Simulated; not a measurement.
Species: Rf VI. Configuration: [Rn] 5f13 (the NIST ground configuration).

All-electron calculation, Dirac Kohn-Sham, PBE, spin-unpolarised, spherical densities, point nucleus; open shells fill j = l - 1/2 first. Program: a radial shooting solver on a logarithmic mesh with Libxc functionals.

Energy parts (Ry):
part                        energy
total                  -77547.6643
kinetic                104076.3839
electron-nucleus      -208290.0087
Hartree                 27875.7917
exchange-correlation    -1209.8312

Orbitals (lengths in bohr, moments of r in powers of bohr):
orbital  occ.  eigenvalue (Ry)   <1/r>
1s1/2       2        -11601.35   158.3
2s1/2       2        -2279.443   41.24
2p1/2       2        -2204.212   40.98
2p3/2       4        -1674.254   26.31
3s1/2       2        -600.1103   14.67
3p1/2       2        -566.3913   14.52
3p3/2       4        -440.3903   10.61
3d3/2       4        -390.6381   10.51
3d5/2       6        -367.3128   9.847
4s1/2       2        -166.6860   6.268
4p1/2       2        -151.0617   6.135
4p3/2       4        -116.2545   4.802
4d3/2       4        -92.62387   4.632
4d5/2       6        -86.62242   4.396
4f5/2       6        -55.49580   4.168
4f7/2       8        -53.79046   4.080
5s1/2       2        -42.78561   2.861
5p1/2       2        -36.21963   2.740
5p3/2       4        -26.88168   2.225
5d3/2       4        -17.52332   2.010
5d5/2       6        -16.15944   1.914
5f5/2       6         -5.62037   1.462
5f7/2       7         -5.38938   1.423
6s1/2       2         -9.81726   1.218
6p1/2       2         -7.72737   1.101
6p3/2       4         -6.06446  0.8941
6d3/2       0         -3.70609  0.6856
6d5/2       0         -3.55488  0.6554
7s1/2       0         -3.45884  0.5324

The highest occupied level is 5f7/2 at -73.326 eV. Summed over all electrons, <r^2> = 40.00 bohr^2, which gives a Langevin (diamagnetic) susceptibility term of -31.7 x 10^-6 cm^3/mol.

The calculation behind this took 0.27 s on one thread (processor not recorded).
